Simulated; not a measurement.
## Relative stability

Two relaxed structures of C2H5BS, closed shell (PBE0-D4/def2-TZVP; forces vanish, vibrations not checked).

A:

B1  (0.037, 0.617, -0.846)
C2  (0.126, -0.245, 0.423)
S3  (1.367, 1.619, -1.475)
C4  (-0.913, -0.975, 0.837)
H5  (-0.966, 0.658, -1.496)
H6  (2.291, 1.342, -0.538)
H7  (1.041, -0.281, 1.013)
H8  (-0.877, -1.593, 1.729)
H9  (-1.849, -0.976, 0.285)
(Å)

B:

B1  (1.121, 0.575, 0.428)
C2  (-0.074, 0.421, -0.584)
S3  (0.608, -0.763, 1.492)
C4  (-0.692, -0.759, 0.190)
H5  (-0.735, 1.290, -0.652)
H6  (0.217, 0.166, -1.607)
H7  (2.067, 1.292, 0.528)
H8  (-0.712, -1.707, -0.349)
H9  (-1.676, -0.569, 0.617)
(Å)

Program: an electronic-structure code. Basis: def2-TZVPP. Cores are frozen in the correlated methods. B3LYP uses VWN-RPA correlation.

(1) Which structure is lower at CCSD(T), and by how much? (An estimate is asked for; the value comes from the calculation.)

(2) Do the other methods give the same order? (A judgement: the text doesn't fix the answer.)

The T1 diagnostic stays at or below 0.015.

## Answers

(1) By the calculation: A, by 1.59 kcal/mol (electronic energy, against the other). By their contacts, A is C₂H₅BS ([CH2][CH][BH][SH]) and B is C₂H₅BS ([BH]1[CH2][CH2][S]1).

(2) Computed: Not all: PBE-D4, PBE0-D4, wB97M-V, MP2 give the other order.

```tsv
method	E(B) − E(A) (kcal/mol)
PBE-D4	-0.89
r2SCAN-D4	0.72
PBE0-D4	-2.30
B3LYP-D4	4.01
wB97M-V	-0.07
HF	7.07
MP2	-0.78
CCSD	1.91
CCSD(T)	1.59
```

Labels in which every atom is bracketed show which atoms are joined, not bond orders.

For scale, one of the runs: CCSD(T)/def2-TZVPP, 205 basis functions, launched by `dft run in.yaml --threads 2 --pin off --events-out ev --progress --plain --max-ram 4352MiB`. The run took 63 s on 2 CPU threads of an Arm Neoverse V1 (shared host), with 2.6 GiB of host memory at its peak.
